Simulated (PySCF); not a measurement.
C2H5FMg. Atoms are numbered in the order given.

```xyz
9

Mg     0.1491    -0.7668     0.0000
F     -0.2606    -2.4873     0.0000
C      0.6429     1.2721     0.0000
C     -0.5455     2.2482     0.0000
H      1.2877     1.4622    -0.8779
H      1.2877     1.4622     0.8779
H     -1.1914     2.1182     0.8852
H     -1.1914     2.1182    -0.8852
H     -0.2207     3.3050     0.0000
```

Coordinates come from a B3LYP-D3(BJ)/def2-SVP optimisation. The values are those of a single conformer.

Level of theory: PBE0/def2-TZVPD in PySCF.

Atomic charges (e):

| atom | IAO | meta-Löwdin |
|---|---|---|
| Mg1 | 1.51 | 1.43 |
| F2 | -0.90 | -0.88 |
| C3 | (withheld) | -0.72 |
| C4 | (withheld) | -0.33 |
| H5 | (withheld) | 0.10 |
| H6 | (withheld) | 0.10 |
| H7 | 0.13 | 0.10 |
| H8 | 0.13 | 0.10 |
| H9 | 0.13 | 0.10 |

Question: What belongs in the gaps? (An estimate is asked for; the answer gives what the named calculation found.)

Answer: 
- C3, IAO: -0.84
- C4, IAO: -0.41
- H5, IAO: 0.13
- H6, IAO: 0.13
